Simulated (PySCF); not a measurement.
**Fine-structure interval of Hs⁹⁹⁺ by level of theory**

Hs⁹⁹⁺ [He] 2s2 2p5 [2p1/2^2 2p3/2^3, M_J = 3/2] → Hs⁹⁹⁺ [He] 2s2 2p5 [2p1/2^1 2p3/2^4, M_J = 1/2], as a difference of total energies. Calculation: PySCF 2.14, in an uncontracted even-tempered set (16 s from 110 bohr⁻², ratio 2.4; 14 p from 150 bohr⁻², ratio 2.4; 5 d from 490 bohr⁻², ratio 2.6; 4 f from 730 bohr⁻², ratio 2.6); the two-component X2C-1e Hamiltonian. Correlated levels: nothing frozen; the 24 highest virtual spinors dropped. "Screened" scales the spin-orbit matrix elements by Boettger's factors to mimic the two-electron term; Breit and QED terms are absent.

| method | fine-structure interval (cm⁻¹) |
| --- | --- |
| GHF (screened spin-orbit) | 72990000 |
| GMP2 (screened spin-orbit) | 72994000 |
| GHF (bare spin-orbit) | 74918000 |
